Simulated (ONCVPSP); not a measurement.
How hard is this erbium (Er) ONCV potential?

ONCVPSP 4.0.1 input, shortened (lines: element, Z, core and valence counts, functional; n l f; lmax; l rc ep ncon nbas qcut; lloc lpopt rc5 dvloc0; l nproj debl; icmod fcfact rcfact), PBE, scalar-relativistic:

```
  Er 68.00    9    5        4      upf
    1    0    2.00
    2    0    2.00
    2    1    6.00
    3    0    2.00
    3    1    6.00
    3    2   10.00
    4    0    2.00
    4    1    6.00
    4    2   10.00
    4    3   12.00
    5    0    2.00
    5    1    6.00
    6    0    1.50
    6    1    0.50
    3
    0    1.60    0.00    3    8    6.00
    1    2.95    0.00    4    9    4.50
    2    2.50    0.38    4    8    3.50
    3    0.70    0.00    4    9   23.80
    3    5    0.70    0.00
    0    2    2.40
    1    2    3.40
    2    2    3.80
    3    0    2.00
    1    0.35    0.00
```

In the d channel the program set the typed energies aside and used 0.050, 3.850 Ha.

Problem. For each optimised wave give the share of its norm inside rc, the residual kinetic energy above qcut (Ha) and the cutoffs (Ha) for errors of 10, 1, 0.1 and 0.01 mHa per electron.

Solution.

```tsv
wave	norm inside rc	residual KE	10 mHa	1 mHa	0.1 mHa	0.01 mHa
5s	0.813	1.3e-04	11.8	15.2	20.4	84.2
6s	0.035	3.1e-05	8.2	13.1	16.5	25.3
5p	0.984	2.4e-06	5.6	7.1	8.4	9.4
6p	0.060	3.5e-07	3.6	5.7	7.3	8.5
d projector 1	0.085	9.9e-04	3.9	6.1	23.3	36.9
d projector 2	0.192	3.8e-01	9.7	38.9	48.0	54.9
4f	0.507	1.2e-04	207.3	239.0	489.9	not reached
```

The occupied waves need 239 Ha and 490 Ha for 1 and 0.1 mHa. Note: ghosts flagged at negative energy: s at -1489.9 eV, s at -108.2 eV, p at -2241.6 eV, p at -102.2 eV, d at -441.4 eV; no localised positive-energy state flagged. A true bound ghost makes a file unfit for plane-wave use. Tests left out (the all-electron energies of this program are off by 10 to 40 meV for near-neutral 4f atoms).

The ONCVPSP run behind this took 4.8 s of wall time on one thread (processor not recorded).
